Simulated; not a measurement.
The numbers below are computed, except where a source is named.
Valence configurations of Ra (all share [Rn]). Level of theory: scalar-relativistic Kohn-Sham, PBE, spin-polarised, spherical densities, finite nucleus; open shells are filled with parallel spins first (spin-orbit coupling, left out, can overturn this in heavy ions); Fermi nuclear charge, rms radius 5.7211 fm (a radial shooting solver on a logarithmic mesh with Libxc functionals). Energies are relative to 7s2; eigenvalues in eV for spin up.

valence,E (eV),moment (Bohr magnetons),e(5f),e(6d),e(7p),e(7s)
7s2,0.000,0,-,-,-,-3.280
6d0.5 7s1.5,0.878,1,-,-1.372,-,-3.377
7s1.5 7p0.5,1.044,1,-,-,-1.494,-3.842
6d1 7s1,1.556,2,-,-1.376,-,-3.414
7s1 7p1,1.961,2,-,-,-1.830,-4.292
5f0.5 7s1 7p0.5,3.028,2,-0.297,-,-2.656,-5.408
7s0.5 7p1.5,3.189,2,-,-,-2.100,-4.550
5f1 7s1,4.215,2,-0.408,-,-,-5.678
7p2,4.411,2,-,-,-2.336,-

NIST lists [Rn] 7s2 as the ground configuration; this level of theory agrees among the configurations tried. The energies are those of spherical high-spin densities, not of single terms. No valid solution was reached for [Rn] 5f0.5 7s1.5.

Timing: 10 timed runs behind this (1 unconverged or failed) lasted 0.52 to 5.9 s of wall time each (median 0.59 s), on one thread (processor not recorded).
